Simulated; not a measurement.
Task: Charge is removed step by step from the 2p3/2 level of Hf+, starting from [He] 2s2 2p(1/2: 2, 3/2: 4) 3s2 3p6 3d10 4s2 4p6 4d10 4f14 5s2 5p6 5d1 6s2. All-electron calculation, Dirac Kohn-Sham, LDA (Slater exchange, Perdew-Wang correlation), spin-unpolarised, spherical densities, finite nucleus; open shells fill j = l - 1/2 first; Fermi nuclear charge, rms radius 5.347 fm. Program: a radial shooting solver on a logarithmic mesh with Libxc functionals. At the starting occupation the eigenvalue is -9456.6 eV. Estimate the energy to remove one whole electron from this level, the eigenvalue at the end, and how far E(n) bends from a straight line.

Result: Delta-SCF 9563.6 eV; final eigenvalue -9671.3 eV; the deviation from the straight line is -26.845 eV at 0.5 electron removed, the largest on the grid computed. Slater's transition state (half an electron removed) gives 9563.4 eV. Integrating minus the eigenvalue over the occupation (Janak's theorem) gives 9563.6 eV. The mean slope of the eigenvalue, de/dn, is 215 eV per electron.

Cost: 11 timed runs behind this took 0.22 to 0.26 s of wall time each (median 0.23 s), on one thread (processor not recorded).
